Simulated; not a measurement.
Spin states of [SrCl]+ ([Cl][Sr+]). Each multiplicity (1, 3) was relaxed separately from this start (or a copy with other small noise):

```xyz
2

Sr    -0.7119    -0.7036    -0.7003
Cl     0.7119     0.7036     0.7003
```

Charge 1. Energies are electronic, without zero-point terms. Only these multiplicities were tried. The multiplicity alone is fixed; the spatial state is the one that the search reached.

Task: Which multiplicity is lowest with r2SCANh/def2-TZVP with def2 ECPs (unrestricted), and by how much?

Result: Singlet < triplet. The singlet lies lowest; the triplet follows 96.5 kcal/mol above it.

```csv
state,ΔE (kcal/mol),<S²>,point group,bonding,Hessian
singlet,0.0,0.00,C∞v,same bonds,minimum
triplet,96.5,2.01,C∞v,same bonds,minimum
```

- singlet: Bond lengths (Å): Sr1–Cl2 2.469.
- triplet: Bond lengths (Å): Sr1–Cl2 3.234.

Spin–orbit coupling is left out, which matters for heavy atoms.
